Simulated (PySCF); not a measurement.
From results back to the method.

C3H6FNSi.
Numbering: `[H]/[N:4]=[CH:3]\[C:2](=[CH2:1])[SiH2:5][F:6]` (hydrogens: H7, H8 on C1; H9 on C3; H10 on N4; H11, H12 on Si5)

The closed-shell ground state was solved 7 times with PySCF (density fitting, gas phase), always in the pcSseg-1 basis (139 functions), with these functionals: B97-2, CAM-B3LYP, HF, KT3, LC-wPBE, PBE and PBE0. Isolated species at its PBE0-D3(BJ)/def2-SVP geometry (one conformer only).

| row | total energy (Eh) | HOMO (eV) | LUMO (eV) | dipole (D) |
| --- | --- | --- | --- | --- |
| P | -561.5666 | -7.78 | -1.80 | 3.67 |
| Q | -561.5326 | -6.20 | -2.76 | 3.39 |
| R | -561.8900 | -9.19 | -0.61 | 3.71 |
| S | -561.7282 | -10.57 | 0.47 | 3.78 |
| T | -568.1939 | -6.41 | -2.67 | 3.36 |
| U | -559.8820 | -10.42 | 2.08 | 4.21 |
| V | -561.9120 | -7.51 | -1.85 | 3.65 |

Question: Which functional belongs to which row?

Answer: P = PBE0, Q = PBE, R = CAM-B3LYP, S = LC-wPBE, T = KT3, U = HF, V = B97-2. By rising HOMO–LUMO gap: PBE (GGA) 3.44 eV; KT3 (GGA) 3.74 eV; B97-2 (global hybrid, 21 % exact exchange) 5.66 eV; PBE0 (global hybrid, 25 % exact exchange) 5.98 eV; CAM-B3LYP (range-separated hybrid) 8.58 eV; LC-wPBE (range-separated hybrid) 11.04 eV; HF (all exact exchange) 12.50 eV. Total energies of different functionals aren't bounds to one another; each is stationary for its own functional.

The values belong to the conformer `[H]/[N:4]=[CH:3]\[C:2](=[CH2:1])[SiH2:5][F:6]`: C1–C2–C3–N4 -170°, C1–C2–Si5–F6 136°.

Wall time of the runs with 12 atoms in the input: HF/pcSseg-1 NMR shielding, 3.4 s; PBE0/pcSseg-1 NMR shielding, 7.1 s; B97-2/pcSseg-1 NMR shielding, 7.4 s; CAM-B3LYP/pcSseg-1 NMR shielding, 10 s; PBE/pcSseg-1 NMR shielding, 11 s; KT3/pcSseg-1 NMR shielding, 12 s; LC-wPBE/pcSseg-1 NMR shielding, 14 s. They ran on one thread of Intel Xeon 6975P-C. This isn't a like-for-like benchmark. The hosts were shared, so the times are rough.
